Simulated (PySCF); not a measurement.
Field gradients from PBE0/pcSseg-1 densities (PySCF, non-relativistic) at GFN2-xTB geometries, isolated species, one conformer each; χzz is the principal value of largest magnitude, with Q(14N) = 0.02044 b, Q(17O) = −0.0256 b. GFN2-xTB bond lengths can be off by several hundredths of an ångström, more for odd bonds, and the gradients follow them. The small basis limits the accuracy of the gradients.

(1) These 14N couplings (χzz in MHz, η) are listed in rising order: (-6.270, 0.14); (-5.370, 0.03); (-4.776, 0.44); (-4.485, 0.35); (-3.890, 0.28); (-3.723, 0.43). Assign them to: N3 (pyridine-type nitrogen) in `[F:1][c:2]1[n:3][n:4][cH:5][o:6]1`; N5 (pyridine-type nitrogen) in `[N:1]#[C:2][c:3]1[cH:4][n:5][n:6][cH:7][c:8]1[Cl:9]`; N5 (pyrrole-type nitrogen) in `[CH3:1][c:2]1[cH:3][n:4][n:5]([CH:6]2[CH2:7][CH2:8]2)[n:9]1`; N2 (pyrrole-type nitrogen) in `[CH3:1][n:2]1[n:3][c:4]([Cl:5])[c:6]2[cH:7][cH:8][cH:9][cH:10][c:11]12`; N4 (pyridine-type nitrogen) in `[CH3:1][O:2][c:3]1[n:4][c:5]([C:6]([CH3:7])=[O:8])[n:9][nH:10]1`; N9 (pyridine-type nitrogen) in `[cH:1]1[cH:2][n:3]([CH:4]2[CH2:5][CH2:6][CH2:7]2)[n:8][n:9]1`.

(2) These 17O couplings (χzz in MHz, η) are listed in rising order: (-11.31, 0.72); (-10.35, 0.38); (-8.186, 0.13); (9.159, 0.06); (9.592, 0.04). Assign them to: O9 (carbonyl oxygen) in `[CH2:1]=[N:2][SiH2:3][Si@H:4]([O:5][CH3:6])[C:7]([NH2:8])=[O:9]`; O2 (aryl ether oxygen) in `[CH3:1][O:2][c:3]1[n:4][c:5]([C:6]([CH3:7])=[O:8])[n:9][nH:10]1`; O10 (carbonyl oxygen) in `[CH3:1][O:2][c:3]1[c:4]([Cl:5])[cH:6][cH:7][o:8][c:9]1=[O:10]`; O2 (ester single-bonded oxygen) in `[CH3:1][O:2][C:3](=[O:4])[c:5]1[cH:6][n:7][cH:8][p:9][cH:10]1`; the furan-type oxygen of `Fc1nnco1`.

Answers

(1) -6.270 MHz, η 0.14: N5 (pyridine-type nitrogen) in `[N:1]#[C:2][c:3]1[cH:4][n:5][n:6][cH:7][c:8]1[Cl:9]`; -5.370 MHz, η 0.03: N9 (pyridine-type nitrogen) in `[cH:1]1[cH:2][n:3]([CH:4]2[CH2:5][CH2:6][CH2:7]2)[n:8][n:9]1`; -4.776 MHz, η 0.44: N3 (pyridine-type nitrogen) in `[F:1][c:2]1[n:3][n:4][cH:5][o:6]1`; -4.485 MHz, η 0.35: N2 (pyrrole-type nitrogen) in `[CH3:1][n:2]1[n:3][c:4]([Cl:5])[c:6]2[cH:7][cH:8][cH:9][cH:10][c:11]12`; -3.890 MHz, η 0.28: N4 (pyridine-type nitrogen) in `[CH3:1][O:2][c:3]1[n:4][c:5]([C:6]([CH3:7])=[O:8])[n:9][nH:10]1`; -3.723 MHz, η 0.43: N5 (pyrrole-type nitrogen) in `[CH3:1][c:2]1[cH:3][n:4][n:5]([CH:6]2[CH2:7][CH2:8]2)[n:9]1`.

(2) -11.31 MHz, η 0.72: O2 (aryl ether oxygen) in `[CH3:1][O:2][c:3]1[n:4][c:5]([C:6]([CH3:7])=[O:8])[n:9][nH:10]1`; -10.35 MHz, η 0.38: O2 (ester single-bonded oxygen) in `[CH3:1][O:2][C:3](=[O:4])[c:5]1[cH:6][n:7][cH:8][p:9][cH:10]1`; -8.186 MHz, η 0.13: the furan-type oxygen of `Fc1nnco1`; 9.159 MHz, η 0.06: O10 (carbonyl oxygen) in `[CH3:1][O:2][c:3]1[c:4]([Cl:5])[cH:6][cH:7][o:8][c:9]1=[O:10]`; 9.592 MHz, η 0.04: O9 (carbonyl oxygen) in `[CH2:1]=[N:2][SiH2:3][Si@H:4]([O:5][CH3:6])[C:7]([NH2:8])=[O:9]`.

All sites together:

| nucleus | site | Vzz (au) | η | χzz (MHz) |
| --- | --- | --- | --- | --- |
| 14N | N3 (pyridine-type nitrogen) in [F:1][c:2]1[n:3][n:4][cH:5][o:6]1 | -0.995 | 0.44 | -4.776 |
| 14N | N5 (pyridine-type nitrogen) in [N:1]#[C:2][c:3]1[cH:4][n:5][n:6][cH:7][c:8]1[Cl:9] | -1.305 | 0.14 | -6.270 |
| 14N | N5 (pyrrole-type nitrogen) in [CH3:1][c:2]1[cH:3][n:4][n:5]([CH:6]2[CH2:7][CH2:8]2)[n:9]1 | -0.775 | 0.43 | -3.723 |
| 14N | N2 (pyrrole-type nitrogen) in [CH3:1][n:2]1[n:3][c:4]([Cl:5])[c:6]2[cH:7][cH:8][cH:9][cH:10][c:11]12 | -0.934 | 0.35 | -4.485 |
| 14N | N4 (pyridine-type nitrogen) in [CH3:1][O:2][c:3]1[n:4][c:5]([C:6]([CH3:7])=[O:8])[n:9][nH:10]1 | -0.810 | 0.28 | -3.890 |
| 14N | N9 (pyridine-type nitrogen) in [cH:1]1[cH:2][n:3]([CH:4]2[CH2:5][CH2:6][CH2:7]2)[n:8][n:9]1 | -1.118 | 0.03 | -5.370 |
| 17O | O9 (carbonyl oxygen) in [CH2:1]=[N:2][SiH2:3][Si@H:4]([O:5][CH3:6])[C:7]([NH2:8])=[O:9] | -1.595 | 0.04 | 9.592 |
| 17O | O2 (aryl ether oxygen) in [CH3:1][O:2][c:3]1[n:4][c:5]([C:6]([CH3:7])=[O:8])[n:9][nH:10]1 | 1.880 | 0.72 | -11.31 |
| 17O | O10 (carbonyl oxygen) in [CH3:1][O:2][c:3]1[c:4]([Cl:5])[cH:6][cH:7][o:8][c:9]1=[O:10] | -1.523 | 0.06 | 9.159 |
| 17O | O2 (ester single-bonded oxygen) in [CH3:1][O:2][C:3](=[O:4])[c:5]1[cH:6][n:7][cH:8][p:9][cH:10]1 | 1.720 | 0.38 | -10.35 |
| 17O | the furan-type oxygen of Fc1nnco1 | 1.361 | 0.13 | -8.186 |

Timing: 9 timed runs behind this (PBE0/pcSseg-1 NMR shielding; inputs of 7 to 19 atoms) took 6.8 s to 1.7 min of wall time each (median 34 s), on one thread of various Arm Neoverse and Intel Xeon processors (where recorded). Some hosts were shared with other jobs, which can slow a run.
